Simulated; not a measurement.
Results of a calculation; reference values are marked as such.
The astatine ion At38+, configuration [Kr] 4d10 4f1.

Level of theory: Dirac Kohn-Sham, BLYP, spin-unpolarised, spherical densities, finite nucleus; open shells fill j = l - 1/2 first; Fermi nuclear charge, rms radius 5.5391 fm (a radial shooting solver on a logarithmic mesh with Libxc functionals).

Energy parts (hartree):
| part | energy |
|---|---|
| total | -22089.3721 |
| kinetic | 26188.9942 |
| electron-nucleus | -53408.6209 |
| Hartree | 5483.3211 |
| exchange-correlation | -353.0666 |

Orbitals (lengths in bohr, moments of r in powers of bohr; <r^-3> diverges for s and p1/2; r(max) is where P^2 peaks; r(90%) holds 90 % of the orbital's charge):
orbital  occ.  eigenvalue (hartree)      <r>  <r^-3>  r(90%)    r(max)
1s1/2       2             -3573.480  0.01529       -  0.0281  0.009301
2s1/2       2             -694.3781  0.06360       -   0.100   0.05457
2p1/2       2             -670.2652  0.05197       -  0.0872   0.03964
2p3/2       4             -574.7442  0.06127   26560  0.0995   0.04771
3s1/2       2             -212.4755   0.1645       -   0.242    0.1533
3p1/2       2             -201.5953   0.1552       -   0.234    0.1425
3p3/2       4             -179.8014   0.1715    6463   0.256    0.1585
3d3/2       4             -162.0977   0.1487    1135   0.231    0.1228
3d5/2       6             -157.5154   0.1536   912.2   0.237    0.1271
4s1/2       2             -88.36390   0.3427       -   0.487    0.3332
4p1/2       2             -83.56250   0.3396       -   0.488    0.3287
4p3/2       4             -77.11619   0.3666    1959   0.525    0.3563
4d3/2       4             -69.41028   0.3571   334.2   0.523    0.3410
4d5/2       6             -68.09868   0.3647   265.0   0.533    0.3487
4f5/2       1             -58.70140   0.3373   68.92   0.505    0.2882
4f7/2       0             -58.32630   0.3405   65.62   0.509    0.2912
5s1/2       0             -47.63220   0.6168       -   0.858    0.6229
5p1/2       0             -45.42989   0.6235       -   0.872    0.6291
5p3/2       0             -42.97355   0.6614   760.2   0.923    0.6705

The highest occupied level is 4f5/2 at -1597.3 eV. The electron density at the nucleus is 3.503e+06 e/bohr^3. The density falls to 0.001 e/bohr^3 at r = 1.03 bohr. For comparison, the ionisation energy in NIST's Atomic Spectra Database is 1650 eV (theoretical). In exact Kohn-Sham theory the highest level is minus the ionisation energy, but local and semilocal functionals leave it too shallow, through self-interaction and a potential that decays too fast; potentials with the right tail come closer.

Beside tabulated values, note that spin-unpolarised runs miss the spin-polarisation part of the exchange energy of open shells.

Timing: the run behind this took 0.13 s (wall time) on one thread (processor not recorded).
